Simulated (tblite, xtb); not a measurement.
CH₃Se, charge -1, singlet, geometry from GFN2-xTB (a state made from the parent by changing its charge). Base run: GFN1-xTB (xtb).

The xtb input:
```
$ xtb mol.xyz --gfn 1 --chrg -1 --json

# file mol.xyz
5

C     -1.51229623     0.01795864    -0.02121827
Se     0.43130455    -0.00512178     0.00605142
H     -1.85964116    -0.61033963    -0.83832476
H     -1.84943331     1.04165976    -0.16765882
H     -1.88150295    -0.36493157     0.92754498
```

Programs used: tblite, xtb; a row that names a program was run with it.

The base run was repeated with changes; each row names its change, and settings that it needs were set with it.

```csv
change,ΔE vs base (kJ/mol),HOMO-LUMO gap (eV),SCF cycles
base,0.00,3.87,8
acc = 1000,0.00,3.87,6
program = tblite; method = gfn1,-0.01,-,-
etemp = 3000,-0.08,3.87,8
program = tblite; method = gfn1; option = --spin-polarized,-0.01,-,-
acc = 30,0.00,3.87,7
"program = tblite; method = gfn1; option = (--etemp, 2000)",-0.01,-,-
program = tblite; method = gfn1; option = --grad,-0.01,-,-
```
